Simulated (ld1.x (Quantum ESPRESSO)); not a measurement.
## americium: variants of one PAW potential

Base potential:

ld1.x (Quantum ESPRESSO) 7.5 input, shortened:

```
&input
   title='Am', zed=95., rel=1, dft='PZ', iswitch=3,
   config='[Rn] 5f6 6d1 7s2 7p0'
 /
 &inputp
   pseudotype=3, lpaw=.true., tm=.true., lloc=-1, rcloc=2.45,
   nlcc=.true., new_core_ps=.true.,
   which_augfun='BESSEL', rmatch_augfun=1.70
 /
6
6S  1  0   2.00   0.00  1.75  1.80  0.0
7S  2  0   2.00   0.00  1.75  1.80  0.0
6P  2  1   6.00   0.00  2.40  2.95  0.0
7P  3  1   0.00   0.00  2.40  2.95  0.0
6D  3  2   1.00   0.00  2.00  2.45  0.0
6D  3  2   0.00   2.55  2.00  2.45  0.0
 &test
   configts(1)='6s2 6p6 6d1 7s2 7p0'
 /
```

Cutoffs, loose and tight: the cutoffs (Ry, on a coarse ladder) from which the occupation-weighted sum of valence levels, in a spherical-Bessel basis at the reference potential, stays within 10 and 1 mRy of its value at 400 Ry. They do not see the model core or the augmentation charge, which bear on the density cutoff. Test errors are all-electron minus pseudo excitation energies from the reference, over the configurations 6s2 6p6 6d1 7s1 7p0; 6s2 6p6 6d1 7s0 7p0; 6s2 6p6 6d0 7s0 7p0; 6s2 6p6 6d1.5 7s1.5 7p0; 6s2 6p6 6d1 7s1 7p1; 6s2 6p6 6d0 7s2 7p1; 6s2 6p6 6d2 7s0 7p0 (two spin-polarised tests are not counted in the largest error). A dash means not determined; rows that change the core or the reference have their own tests. The largest error is taken over the tests solved by every variant that gives reliable tests at all: 6s2 6p6 6d0 7s2 7p1; 6s2 6p6 6d1 7s0 7p0; 6s2 6p6 6d1 7s1 7p0; 6s2 6p6 6d1 7s1 7p1; 6s2 6p6 6d1.5 7s1.5 7p0; 6s2 6p6 6d2 7s0 7p0.

A true bound ghost makes a file unfit for plane-wave use even where its test errors are small: the radial tests pick states by their node count and pass the ghost by.

Cutoffs are not given where the Bessel-basis levels miss the radial ones by over 6 mRy, ghosts where they miss by over 20 mRy; a channel whose overlap is not positive is not tested.

The default core radius of the base comes out at 1.19 bohr.

A file whose overlap is not positive is unfit for use, and its test errors describe a broken file.

```tsv
change	outcome	cutoff, loose	cutoff, tight	bound ghosts	largest test error (meV)
base	generated, overlap not positive	–	–	not determined (overlap not positive)	-72
waves 6p (bound): rcut 2.40, rcutus 3.88 bohr; 7p (bound): rcut 2.40, rcutus 3.88 bohr	generated	15 Ry	18 Ry	none	-3097
wave 6d channel at 2.55 Ry: rcut 2.00, rcutus 2.45 bohr becomes 6d channel at 4.03 Ry: rcut 2.00, rcutus 2.45 bohr	generated, overlap not positive	–	–	not determined (overlap not positive)	-73
local potential all-electron potential smoothed inside 2.35 bohr (lloc = -2)	generated	15 Ry	21 Ry	none	-78
core correction a·sin(br)/r model core, default radius (ld1.x builds one for every PAW set, though the input has nlcc=.false.)	generated, overlap not positive	–	–	not determined (overlap not positive)	-39
local potential all-electron potential smoothed inside 1.08 bohr (lloc = -1)	generated, overlap not positive	–	–	s, f (p, d not tested, overlap not positive)	-81
reference 6s2 6p6 6d2 7s1 7p0	generated, overlap not positive	–	–	not determined (overlap not positive)	-115 over the solved tests; test run stopped at test 8 of 9 (negative norm?), 3 before it not solved
all radii but the core radius scaled by about 1.21 (s 2.18, p 3.56, d 2.96 bohr, rcut 2.12/2.90/2.42); local potential all-electron potential smoothed inside 2.96 bohr (lloc = -1); augmentation BESSEL, radius 2.06 bohr	generated	15 Ry	21 Ry	none	-74
```

Time and hardware: 8 timed runs behind this took 3 to 5.2 s of wall time each (median 3.4 s), on one thread (processor not recorded).
